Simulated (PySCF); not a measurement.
Ranking problems on computed properties.

All species are isolated and taken at one optimised geometry, non-relativistic unless stated; the electronic structure was computed with PySCF and density fitting.

The conformers computed, where there is a choice (atom-mapped SMILES and torsion angles):
- `[CH:1]#[C:2][C:3]#[C:4][CH2:5][CH2:6][Cl:7]`: C4–C5–C6–Cl7 180°
- `[O:1]=[CH:2][N:3]([SiH3:4])[SiH3:5]`: O1–C2–N3–Si4 180°
- `[CH2:1]=[C:2]=[C:3]=[CH:4]/[CH:5]=[CH:6]\[Cl:7]`: C3–C4–C5–C6 180°
- `[CH3:1][c:2]1[cH:3][cH:4][cH:5][c:6]([Cl:7])[c:8]1[NH2:9]`: H–N9–C8–C6 -16°, H–N9–C8–C6 -156°
- `[CH:1]#[C:2][CH2:3][Si@@H:4]1[CH2:5][C@H:6]1[F:7]`: C2–C3–Si4–C5 27°
- `[CH3:1][CH2:2][O:3][CH2:4][CH:5]=[O:6]`: C1–C2–O3–C4 178°, C2–O3–C4–C5 -75°, O3–C4–C5–O6 162°
- `[CH3:1][CH2:2][C:3](=[O:4])[O:5][CH3:6]`: C1–C2–C3–O4 0°, C2–C3–O5–C6 180°
- `[CH3:1][PH2+:2][CH2:3][CH2:4][C:5]([F:6])([F:7])[F:8]`: C1–P2–C3–C4 168°, P2–C3–C4–C5 46°, C3–C4–C5–F6 173°

(1) Rank by static isotropic polarisability, lowest first (PBE0/def2-SVPD at GFN2-xTB geometries).
A. `C=C=C=C/C=C\Cl`
B. `C#CC#CCCCl`
C. `C#CC[Si@@H]1C[C@H]1F`
D. `Cc1cccc(Cl)c1N`
E. `O=CN([SiH3])[SiH3]`

(2) By how much do the two ends of that ranking differ?

(3) Rank by dipole moment, lowest first (PBE0/def2-SVPD at GFN2-xTB geometries).
A. `Cc1cccc(Cl)c1N`
B. `O=CCOCC`
C. `O=CN([SiH3])[SiH3]`
D. `C=C=C=C/C=C\Cl`
E. `C#CC#CCCCl`
F. `CCC(=O)OC`

(4) By how much do the two ends of that ranking differ?

(5) Rank by HOMO–LUMO gap, highest first (PBE0/def2-SVPD at GFN2-xTB geometries).
A. `[Si@H]1(CC#C)[C@H](F)C1`
B. `c1c(c(N)c(Cl)cc1)C`
C. `CCC(=O)OC`
D. `CCOCC=O`
E. `O=CN([SiH3])[SiH3]`

(6) Rank by HOMO energy, highest first (PBE0/def2-SVPD at GFN2-xTB geometries).
A. `O=CN([SiH3])[SiH3]`
B. `C[PH2+]CCC(F)(F)F`
C. `C#CC[Si@@H]1C[C@H]1F`
D. `CC1=C(N)C(Cl)=CC=C1`
E. `C#CC#CCCCl`
F. `C=C=C=C/C=C\Cl`

(7) By how much do the two ends of that ranking differ?

(8) Rank by lowest triplet excitation (Tamm–Dancoff), lowest first (TDA PBE0/def2-SVPD at GFN2-xTB geometries).
A. `C(OCC=O)C`
B. `C#CC[Si@@H]1C[C@H]1F`
C. `C[PH2+]CCC(F)(F)F`
D. `CCC(=O)OC`
E. `O=CN([SiH3])[SiH3]`

(9) Rank by lowest singlet excitation, highest first (TDDFT PBE0/def2-SVPD at GFN2-xTB geometries).
A. `C#CC#CCCCl`
B. `COC(CC)=O`
C. `Cc1cccc(Cl)c1N`
D. `CCOCC=O`
E. `O=CN([SiH3])[SiH3]`
F. `C[PH2+]CCC(F)(F)F`
G. `C=C=C=C/C=C\Cl`

(10) By how much do the two ends of that ranking differ?

Results:

(1) E (74.2 au), C (83.0 au), B (92.6 au), D (104.4 au), A (114.4 au).

(2) By 40.2 au, between `C=C=C=C/C=C\Cl` and `O=CN([SiH3])[SiH3]`.

(3) E (1.16 D), D (1.40 D), F (1.79 D), A (2.09 D), B (2.33 D), C (2.86 D).

(4) By 1.70 D, between `O=CN([SiH3])[SiH3]` and `C#CC#CCCCl`.

(5) C (8.38 eV), E (7.90 eV), A (7.12 eV), D (6.30 eV), B (5.86 eV).

(6) D (-6.10 eV), F (-6.51 eV), C (-6.91 eV), E (-7.47 eV), A (-8.04 eV), B (-14.96 eV).

(7) By 8.86 eV, between `Cc1cccc(Cl)c1N` and `C[PH2+]CCC(F)(F)F`.

(8) A (3.49 eV), B (4.92 eV), E (5.18 eV), D (5.45 eV), C (8.88 eV).

(9) F (9.35 eV), B (6.01 eV), E (5.70 eV), C (4.84 eV), A (4.72 eV), D (4.10 eV), G (3.84 eV).

(10) By 5.51 eV, between `C[PH2+]CCC(F)(F)F` and `C=C=C=C/C=C\Cl`.

Cost: 8 timed runs behind this (TDDFT PBE0/def2-SVPD; inputs of 12 to 17 atoms) needed 16 s to 2.7 min of wall time each (median 32 s), on one thread of various Arm Neoverse and Intel Xeon processors (where recorded). Some hosts were shared, so the times are rough.
